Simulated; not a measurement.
Zr+, 39 electrons, occupied as [Kr] 4d2 5s1. Calculated with a radial shooting solver on a logarithmic mesh with Libxc functionals: Dirac Kohn-Sham, LDA (Slater exchange, Perdew-Wang correlation), spin-unpolarised, spherical densities, finite nucleus; open shells fill j = l - 1/2 first; Fermi nuclear charge, rms radius 4.2694 fm.

Unscreened Slater integrals over Kohn-Sham orbitals (cm^-1). Large and small components are both included. Empty in this configuration: 4d5/2.

integral          value
F0(5s1/2,5s1/2)   58198
F0(5s1/2,4d3/2)   67889
G2(5s1/2,4d3/2)   17877
F0(5s1/2,4p3/2)   72856
G1(5s1/2,4p3/2)  5507.6
F0(5s1/2,4p1/2)   73044
G1(5s1/2,4p1/2)  5243.2
F0(5s1/2,4d5/2)   67745
G2(5s1/2,4d5/2)   18161
F0(4d3/2,4d3/2)   93851
F2(4d3/2,4d3/2)   45846
F0(4d3/2,4p3/2)  111510
F2(4d3/2,4p3/2)   51403
G1(4d3/2,4p3/2)   62186
G3(4d3/2,4p3/2)   37449
F0(4d3/2,4p1/2)  112270
G1(4d3/2,4p1/2)   61177
F0(4d3/2,4d5/2)   93407
F2(4d3/2,4d5/2)   45622
G2(4d3/2,4d5/2)   45613
G4(4d3/2,4d5/2)   29302
F0(4p3/2,4p3/2)  143520
F2(4p3/2,4p3/2)   75139
F0(4p3/2,4p1/2)  145170
G2(4p3/2,4p1/2)   75890
F0(4p3/2,4d5/2)  110780
F2(4p3/2,4d5/2)   50823
G1(4p3/2,4d5/2)   61247
G3(4p3/2,4d5/2)   36878
F0(4p1/2,4p1/2)  146900
F0(4p1/2,4d5/2)  111510
G3(4p1/2,4d5/2)   36244
F0(4d5/2,4d5/2)   92968
F2(4d5/2,4d5/2)   45406
F4(4d5/2,4d5/2)   29166

Cost: the calculation behind this took 0.18 s (wall time) on one thread (processor not recorded).
